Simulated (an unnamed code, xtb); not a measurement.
## C2H6ClMoNO: which of two structures lies lower

We compare I, a singlet given by its coordinates, with II, a singlet given by its coordinates. Both are isolated molecules in the gas phase, relaxed with PBE0-D4/def2-SVP.

I (Å):

```xyz
12

C    -1.3056   -1.8061   -0.0944
C     1.8366    0.9965   -0.1325
Cl   -0.8216    2.1707    2.0990
Mo   -0.2372    1.0299    0.1959
N    -0.6316   -0.6337    0.3251
O    -0.9289    1.5968   -1.2164
H    -2.0316   -2.1270    0.6719
H    -0.5781   -2.6247   -0.2290
H    -1.8390   -1.6504   -1.0495
H     2.1815    2.0343   -0.2766
H     2.3216    0.5586    0.7556
H     2.1108    0.3999   -1.0151
```

Close contacts (Å): C1–N5 1.42, C2–Mo4 2.10, Cl3–Mo4 2.29, Mo4–N5 1.71, Mo4–O6 1.67, C1–H7 1.10, C1–H8 1.10, C1–H9 1.10, C2–H10 1.10, C2–H11 1.10, C2–H12 1.10, Mo4–H10 2.66, Mo4–H11 2.66.

II (Å):

```csv
atom,x (Å),y (Å),z (Å)
C,-1.3742,-1.8245,-0.1245
C,1.8874,1.0528,-0.0954
Cl,-0.8642,2.4027,1.8853
Mo,-0.1586,0.8723,0.3323
N,-0.8187,1.2604,-1.0974
O,-0.5943,-0.8989,0.5827
H,-2.2446,-2.1162,0.4844
H,-0.7701,-2.7234,-0.3260
H,-1.7212,-1.3957,-1.0805
H,2.0826,2.1123,-0.3358
H,2.4821,0.7509,0.7823
H,2.1708,0.4522,-0.9734
```

Close contacts (Å): C1–O6 1.40, C2–Mo4 2.10, Cl3–Mo4 2.29, Mo4–N5 1.62, Mo4–O6 1.84, C1–H7 1.10, C1–H8 1.10, C1–H9 1.10, C2–H10 1.10, C2–H11 1.10, C2–H12 1.10, Mo4–H10 2.65, Mo4–H11 2.68.

Task: Which of the two would you expect CCSD(T)/def2-SVP + ΔMP2/def2-TZVPP electronic energies to favour?

Result: Structure I; the calculation gives E(II) − E(I) = +15.2 kcal/mol.

The same difference at several levels:

```csv
level,geometry,E(II) − E(I) (kcal/mol),departure from the last row (kcal/mol),"job, with rough time for the two"
GFN2-xTB,GFN2-xTB,+44.8,+29.6,optimisation
HF/STO-3G,GFN2-xTB,+16.7,+1.4,"single point, 2.3 s"
r2SCAN-D4/def2-SVP,GFN2-xTB,+24.6,+9.4,"single point, 8.4 s"
PBE0-D4/def2-SVP,PBE0-D4/def2-SVP,+17.9,+2.6,"optimisation, 2.5 min"
HF/def2-SVP,PBE0-D4/def2-SVP,+4.7,−10.6,part of the CCSD(T) run
MP2/def2-SVP,PBE0-D4/def2-SVP,+14.3,−0.9,part of the CCSD(T) run
CCSD(T)/def2-SVP,PBE0-D4/def2-SVP,+15.8,+0.6,single point
CCSD(T)/def2-SVP + ΔMP2/def2-TZVPP,PBE0-D4/def2-SVP,+15.2,,"single point, 3.2 min"
```

The levels shown agree on the order. The largest departure from CCSD(T)/def2-SVP + ΔMP2/def2-TZVPP is that of GFN2-xTB, 29.6 kcal/mol. The last row adds to CCSD(T) the change of the MP2 difference between the two basis sets, here −0.6 kcal/mol.

With thermal terms from frequencies at re-optimised GFN2-xTB minima (ideal gas, soft modes damped towards free rotors, one conformer each, 298.15 K, 1 atm): the zero-point term adds −0.4 kcal/mol; ΔH is +14.8 and ΔG +14.9 kcal/mol.

The T1 diagnostic of structures I and II is large, so the coupled-cluster value is less sure. The correlated steps freeze 9 core orbitals. Atoms past krypton carry core potentials in the def2 sets, other sets are all-electron and non-relativistic, and no spin–orbit term is included. Run with the unnamed code, xtb 6.7.1; the last row on 2 threads of Arm Neoverse V2 on a shared host.
